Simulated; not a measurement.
Kinetic energies: the exact non-interacting value of the Kohn-Sham orbitals and orbital-free approximations, as 100 (|E| - |E exact|)/|E exact|, negative where the magnitude is too small. Species: Fr [Rn] 7s1; Lr+ [Rn] 5f14 7s2. Method: non-relativistic Kohn-Sham, LDA (Slater exchange, Perdew-Wang correlation), spin-polarised, spherical densities, point nucleus; computed with a radial shooting solver on a logarithmic mesh with Libxc functionals. Every spin shell is full or empty, so the densities are truly spherical. Functionals are evaluated on that one density, not self-consistently.

| functional | Fr | Lr+ |
|---|---|---|
| exact (hartree) | 22463.6 | 33543.1 |
| Thomas-Fermi | -4.48 | -4.24 |
| TF + vW | +29.91 | +28.24 |
| TF + vW/9 | -0.66 | -0.63 |
| TF + vW/5 | +2.40 | +2.25 |
| LC94 | +0.04 | +0.04 |
| APBEK | +0.06 | +0.05 |
| Thakkar | -0.79 | -0.84 |
| Pearson | -0.80 | -0.76 |
| PG1 | +12.00 | +11.25 |
| DePristo-Kress | -0.19 | -0.20 |
| Ernzerhof | -0.46 | -0.45 |

Cost: of two timed runs behind this, the shorter took 0.44 s of wall time and the longer 0.52 s, on one thread (processor not recorded).
